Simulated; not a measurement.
Results of a calculation; reference values are marked as such.
Species: a nucleus of charge 37.5 with 37 electrons. Configuration: [Kr] 5s1.

Code: a radial shooting solver on a logarithmic mesh with Libxc functionals. Model: Dirac Kohn-Sham, PBEsol, spin-unpolarised, spherical densities, finite nucleus; Fermi nuclear charge, rms radius 4.2036 fm.

Energy parts (hartree):
| part | energy |
|---|---|
| total | -3077.71060 |
| kinetic | 3167.49408 |
| electron-nucleus | -7427.25311 |
| Hartree | 1282.99931 |
| exchange-correlation | -100.95088 |

Orbitals (lengths in bohr, moments of r in powers of bohr; <r^-3> diverges for s and p1/2):
1s1/2: occ. 2; eigenvalue (hartree) -568.4220; <1/r> 38.42; <r> 0.03974; small-component weight 1.85e-02
2s1/2: occ. 2; eigenvalue (hartree) -76.53716; <1/r> 8.636; <r> 0.1749; small-component weight 3.72e-03
2p1/2: occ. 2; eigenvalue (hartree) -69.56326; <1/r> 8.609; <r> 0.1499; small-component weight 3.72e-03
2p3/2: occ. 4; eigenvalue (hartree) -67.19519; <1/r> 8.283; <r^-3> 1637; <r> 0.1540; small-component weight 3.62e-03
3s1/2: occ. 2; eigenvalue (hartree) -11.68222; <1/r> 2.877; <r> 0.5014; small-component weight 9.31e-04
3p1/2: occ. 2; eigenvalue (hartree) -9.16717; <1/r> 2.767; <r> 0.5016; small-component weight 8.79e-04
3p3/2: occ. 4; eigenvalue (hartree) -8.80747; <1/r> 2.689; <r^-3> 251.2; <r> 0.5121; small-component weight 8.53e-04
3d3/2: occ. 4; eigenvalue (hartree) -4.39540; <1/r> 2.461; <r^-3> 33.93; <r> 0.5094; small-component weight 7.36e-04
3d5/2: occ. 6; eigenvalue (hartree) -4.33344; <1/r> 2.441; <r^-3> 32.66; <r> 0.5131; small-component weight 7.28e-04
4s1/2: occ. 2; eigenvalue (hartree) -1.43959; <1/r> 0.9585; <r> 1.403; small-component weight 1.69e-04
4p1/2: occ. 2; eigenvalue (hartree) -0.84033; <1/r> 0.8250; <r> 1.614; small-component weight 1.29e-04
4p3/2: occ. 4; eigenvalue (hartree) -0.80272; <1/r> 0.8045; <r^-3> 26.31; <r> 1.650; small-component weight 1.25e-04
5s1/2: occ. 1; eigenvalue (hartree) -0.18397; <1/r> 0.2880; <r> 4.402; small-component weight 1.88e-05

The highest occupied level is 5s1/2 at -5.006 eV. Summed over all electrons, <r^2> = 50.93 bohr^2, which gives a Langevin (diamagnetic) susceptibility term of -40.3 x 10^-6 cm^3/mol. The density falls to 0.001 e/bohr^3 at r = 4.58 bohr.

The calculation behind this took 0.08 s on one thread (processor not recorded).
